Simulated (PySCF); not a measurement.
Ionisation energy of Md(2+) by level of theory

Md(2+) [Rn] 5f13 (2F) → Md(3+) [Rn] 5f12 (high-spin determinant), as a difference of total energies. Calculation: PySCF 2.14, in cc-pVTZ-X2C (11s10p8d6f3g1h, 161 functions); the spin-free X2C one-electron Hamiltonian (Gaussian nucleus). Correlated levels: valence: [Xe] 4f14 5d10 frozen; valence and next inner shell: [Kr] 4d10 4f14 frozen. The calculations carry no spin-orbit coupling.

| method | ionisation energy (eV) |
| --- | --- |
| UHF | 22.994 |
| PBE | 26.871 |
| r2SCAN | 26.111 |
| MP2 (valence) | 27.311 |
| SCS-MP2 (valence) | 26.802 |
| MP2 (valence and next inner shell) | 27.304 |
| SCS-MP2 (valence and next inner shell) | 26.710 |

Q: Estimate what PBE0 gives.

A: 26.251 eV, closest to r2SCAN among the rows shown.

Q: Estimate what LDA gives.

A: 27.364 eV, closest to MP2 (valence) among the rows shown.

A first-order spin-orbit estimate (lowest level to lowest level, LS coupling) adds -0.713 eV.

One determinant can mix LS terms or lose the atom's symmetry, so its energy needn't be that of a pure term.

For comparison: 24.3 ± 0.4 eV (semi-empirical (NIST evaluation); NIST Atomic Spectra Database, ionization energies).
